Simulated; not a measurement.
A set of 12 reactions (atomization), with CCSD(T)/CBS values in kJ/mol:

```csv
reaction,ΔE
`F[SiH][SeH]`• → F• + 2 H• + Se• + Si•,1473.2
`C=C(F)[SiH](O)F` → 2 C• + 2 F• + 4 H• + O• + Si•,4128.1
`C[Se][Ga]([F])[F]` → C• + 2 F• + Ga• + 3 H• + Se•,2791.7
`S=S` (triplet) → 2 S•,430.3
`CC(C)=CCl` → 4 C• + Cl• + 7 H•,4758.9
`O[SiH2][NH][GeH2][OH]` → Ge• + 7 H• + N• + 2 O• + Si•,4103.5
`O[SiH2]P[SiH3]` → 7 H• + O• + P• + 2 Si•,3411.6
`[CH3][InH][CH2]Cl` → 2 C• + Cl• + 6 H• + In•,3158.4
`B[SiH2][SiH3]` → B• + 7 H• + 2 Si•,2933.0
`[OH][Mg][F]` → F• + H• + Mg (atom) + O•,1368.2
`CC[P+](CC)(CC)[Cu-][S]C` → 7 C• + Cu• + 18 H• + P• + S•,10498.1
`[Cl][Al]1[CH2][NH]1` → Al• + C• + Cl• + 3 H• + N•,2379.2
```

Calculated with an electronic-structure code (gas phase, PBE0-D4/def2-TZVP geometries, no zero-point term in ΔE). CBS: MP2 limit from def2 TZ/QZ plus the TZ coupled-cluster correction, frozen cores. Small cases extrapolate CCSD(T) itself. DFT in def2-TZVPP. B3LYP here is the variant with VWN-RPA as its local correlation; programs differ in this. No spin–orbit coupling; open shells (•) take unrestricted orbitals. Spin–orbit coupling would lower the free atoms: a little for Al, B, C, Cl, F, O, S, Si; clearly for Ga, Ge, Se; strongly for In. Elements past krypton have def2 core potentials. For Ga, Ge, In, Mg, Se outer-core shells are correlated without core-valence functions, so the limit isn't a true one: a few kJ/mol of doubt a bond, and 10 to 20 or more in all where bonds break to atoms. Scalar relativity is left out up to krypton. Each species was taken in one conformer, which may not be the lowest.

Problem. Give the mean, mean absolute and largest difference (level minus CCSD(T)/CBS, kJ/mol) for: PBE-D4, r2SCAN-D4, PBE0-D4, ωB97X-V, B2PLYP, PBE0, B3LYP, HF/def2-TZVPP, MP2/def2-TZVPP, SCS-MP2/def2-TZVPP, CCSD/def2-TZVPP, HF/def2-QZVPP, MP2/CBS(def2), CCSD/CBS(def2). (Best estimate.)

Solution. The program gave:
```
             level    mean  mean absolute  largest
            PBE-D4    44.0           55.6    193.0
         r2SCAN-D4     6.5           18.9     51.3
           PBE0-D4   -14.7           37.7    -91.5
           ωB97X-V     6.2           14.6     34.4
            B2PLYP   -51.3           51.3   -125.9
              PBE0   -33.7           42.1   -115.0
             B3LYP   -52.6           52.8   -126.8
     HF/def2-TZVPP  -954.5          954.5  -2735.0
    MP2/def2-TZVPP   -43.7           49.3   -147.0
SCS-MP2/def2-TZVPP   -61.0           61.0   -180.8
   CCSD/def2-TZVPP  -148.7          148.7   -403.2
     HF/def2-QZVPP  -948.2          948.2  -2725.9
     MP2/CBS(def2)    52.1           58.6    124.0
    CCSD/CBS(def2)   -52.9           52.9   -149.8
```

The largest T1 diagnostic in the set is 0.022, for Cu• (customary mark 0.045).

CCSD(T)/CBS is a level of theory with its own doubt, and the functionals carry their triple-zeta basis error, so these figures describe this set and don't rank the functionals.

Wall times of runs on species here (2 to 28 atoms): PBE-D4/def2-TZVPP single point (12 runs), 0.61 to 7 s each on 2 to 11 threads, plus one NVIDIA H100 GPU for 2 of the runs; r2SCAN-D4/def2-TZVPP single point (12 runs), 1.1 to 16 s each on 2 to 11 threads, plus one NVIDIA H100 GPU for 2 of the runs; wB97X-V/def2-TZVPP single point (12 runs), 1.7 to 24 s each on 2 to 11 threads, plus one NVIDIA H100 GPU for 2 of the runs; MP2/def2-QZVPP single point (9 runs), 4.8 to 34 s each on 2 to 4 threads, plus one NVIDIA H100 GPU for one of the runs; PBE0-D4/def2-TZVP relaxation (12 runs), 2.7 to 91 s each on 2 to 11 threads, plus one NVIDIA H100 GPU for 2 of the runs; PBE0-D4/def2-TZVP vibrational analysis (7 runs), 3.1 s to 3.5 min each on 2 to 4 threads. They ran on various AMD EPYC, Arm Neoverse and Intel Xeon processors (where recorded). Some hosts and some GPUs were shared, so the times are rough. The program was a development build.
